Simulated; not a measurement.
Es13+, 86 electrons, occupied as [Kr] 4d10 4f14 5s2 5p5 5d10 5f7 6s2 (not the ground configuration). Method: non-relativistic Kohn-Sham, PBE, spin-polarised, spherical densities, point nucleus; open shells are filled with parallel spins first (spin-orbit coupling, left out, can overturn this in heavy ions); relativity is left out, which matters for an element this heavy; computed with a radial shooting solver on a logarithmic mesh with Libxc functionals.

Normalised radial functions P(r) = r R(r), r in bohr:

```
   r/bohr * 5f up, o 6s up (the largest magnitude, 1.2, reaches the edge; | marks zero, & curves that meet)
 0.002114                             * o
 0.002422                             * o
 0.002797                             * o
  0.00323                             * o
 0.003731                             *  o
 0.004274                             *  o
 0.004936                             *  o
 0.005701                             *  o
 0.006584                             *  o
 0.007543                             *  o
 0.008711                             *  o
  0.01006                             *  o
  0.01162                             *  o
  0.01342                             * o
  0.01537                             * o
  0.01775                             *o
   0.0205                             &
  0.02368                           o *
  0.02713                          o  *
  0.03133                         o   *
  0.03618                        o    *
  0.04179                        o    |*
  0.04788                        o    |*
  0.05529                         o   | *
  0.06386                           o | *
  0.07375                             |o *
  0.08449                             |   o*
  0.09758                             |     o*
   0.1127                             |       o*
   0.1301                             |      o   *
   0.1491                             |    o       *
   0.1722                             o             *
   0.1989                        o    |              *
   0.2297                    o        |              *
   0.2652                  o          |           *
   0.3039                     o       |       *
   0.3509                          o  | *
   0.4053                        *    |    o
   0.4681                *            |           o
   0.5363          *                  |              o
   0.6193     *                       |            o
   0.7153  *                          |    o
    0.826  *                    o     |
   0.9464    *        o               |
    1.093      o  *                   |
    1.262    o         *              |
    1.458       o           *         |
     1.67            o          *     |
    1.929                  o       *  |
    2.228                        o   *|
    2.572                           o*|
    2.947                            o*
    3.404                             &
    3.931                             &
```

5f up: eigenvalue -230.40 eV, 1 radial node at r = 0.367 bohr, <r> = 0.863 bohr, 90 % of the charge inside 1.28 bohr. 6s up: eigenvalue -228.26 eV, 5 radial nodes at r = 0.0193, 0.0711, 0.173, 0.368, 0.767 bohr, <r> = 1.28 bohr, 90 % of the charge inside 1.76 bohr.

Cost: the run behind this needed 0.31 s of wall time on one thread (processor not recorded).
